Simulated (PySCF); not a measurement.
C4H8N2SSi.
Cartesian coordinates in Å at the PBE0-D3(BJ)/def2-SVP level; atoms count from 1:
```
atom  x, y, z in Å
C1     2.5354    0.0336    0.6797
S2     1.9379   -1.6505    1.0524
Si3    0.3155   -1.7571   -0.3097
N4    -0.8235   -0.4384    0.0490
C5    -1.5461    0.3170   -0.8592
C6    -2.3254    1.1629   -0.1134
N7    -2.1100    0.9564    1.2236
C8    -1.2205    0.0031    1.2891
H9     2.9003    0.1065   -0.3542
H10    1.7480    0.7793    0.8559
H11    3.3703    0.2263    1.3659
H12    0.6984   -1.5379   -1.7326
H13   -0.3074   -3.0921   -0.1085
H14   -1.4362    0.1880   -1.9337
H15   -3.0269    1.9152   -0.4725
H16   -0.7985   -0.4165    2.2035
```

Linear response at PBE0/def2-SVPD (PySCF, frozen core in the response, non-relativistic).

Static isotropic polarisability: 104.72 au (15.52 Å³), principal values 89.3, 101.3, 123.5 au.

Question: What is the polarisability at 1064 nm and at the sodium D line?

Answer: 105.77 au at 1064 nm (+1.0 %), 108.28 au at 589.3 nm (+3.4 %). The rise at 589.3 nm is 3.38 times that at 1064 nm; a pure ω² law gives 3.26. The lowest singlet lies at 218 nm, shorter than both wavelengths.

Question: What is the isotropic C6 coefficient between two such molecules, C6 = (3/π)∫α(iω)² dω?

Answer: 4149 au (Eh·bohr⁶) by a ten-point quadrature over imaginary frequencies, which is 2480 eV·Å⁶ or 239 J·nm⁶/mol.

Question: Which effective excitation energy ω̄ makes London's formula C6 = (3/4)α²ω̄ exact here?

Answer: ω̄ = 4·C6/(3α²) = 0.504 Eh = 13.7 eV. A one-pole form α(ω) = α/(1 − ω²/ω̄²) fitted to the 1064 nm value gives 11.7 eV.

Question: What n − 1 at the D line would an ideal gas of it have at 273.15 K and 1 atm (2.6868 × 10¹⁹ cm⁻³), by n − 1 = 2π·N·α′?

Answer: 27.09 × 10⁻⁴, a formal value whether or not that pressure can be reached.

Question: What molar refraction at the D line follows from R = (4π/3)·N_A·α′, with α′ the polarisability volume?

Answer: α′ = 16.04 Å³ gives R = 40.47 cm³/mol, for isolated, non-vibrating species.

Question: How many electrons N does the Slater–Kirkwood formula C6 = (3/4)·√N·α^(3/2) need to give this C6?

Answer: N = (4·C6/3)²/α³ = 26.6; the species has 76 electrons in all.

Question: What does −C6/R⁶ come to at R = 10 Å between centres?

Answer: -240 J/mol. This is the leading, orientation-averaged term; C8 and higher terms are left out.

Question: What three-body coefficient follows from the one-pole estimate C9 = (3/4)·α·C6?

Answer: 326000 au. This is an estimate from the two numbers above, not a computed integral.

The run took 54 s of wall time on one thread of an Arm Neoverse V2, no GPU, shared host. This is the whole response run at PBE0/def2-SVPD, SCF included.

One conformer stands for the species.
